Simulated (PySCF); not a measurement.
## Dipole response of At (astatine, neutral)

[Xe] 4f14 5d10 6s2 6p5, 2P determinant. Calculation: PySCF 2.14, in aug-cc-pwCVTZ-DK3; scalar relativity by spin-free X2C-1e. Coupled (time-dependent) response in atomic units; α is the mean over directions.

```json
{"method": "PBE", "mean α (bohr³)": "41.36", "α xx, yy, zz": "36.95, 43.56, 43.56", "C₆ (like pair)": "516.5", "S(−4)": "351.9"}
```

S(−4) is the Cauchy moment in α(ω) = α(0) + S(−4) ω² + …

Reference α: 42 ± 4 bohr³ (recommended; Schwerdtfeger and Nagle, table of static dipole polarizabilities (2023 update)). Published C₆: 351.0 (Gould and Bucko (2016)).

Spin-orbit coupling is absent.

α(iu) at PBE:

```json
{"u (hartree)": "0", "α(iu) (bohr³)": "41.36"}
{"u (hartree)": "0.0500", "α(iu) (bohr³)": "40.50"}
{"u (hartree)": "0.100", "α(iu) (bohr³)": "38.21"}
{"u (hartree)": "0.200", "α(iu) (bohr³)": "31.64"}
{"u (hartree)": "0.300", "α(iu) (bohr³)": "25.21"}
{"u (hartree)": "0.500", "α(iu) (bohr³)": "16.22"}
{"u (hartree)": "0.750", "α(iu) (bohr³)": "10.28"}
{"u (hartree)": "1.00", "α(iu) (bohr³)": "7.187"}
{"u (hartree)": "1.50", "α(iu) (bohr³)": "4.245"}
{"u (hartree)": "2.00", "α(iu) (bohr³)": "2.898"}
{"u (hartree)": "3.00", "α(iu) (bohr³)": "1.655"}
{"u (hartree)": "5.00", "α(iu) (bohr³)": "0.7633"}
```

A single London oscillator, α(iu) = α/(1 + u²/ω²), gives C₆ = (3/4) ω α². Matching the computed C₆ needs ω = 4 × 516.5 / (3 × 41.36²) = 0.403 hartree.

The components differ because the open shell of this determinant is not spherical; for a pure term their mean is the scalar polarisability.

Spin-orbit coupling, absent here, splits the open shell strongly.
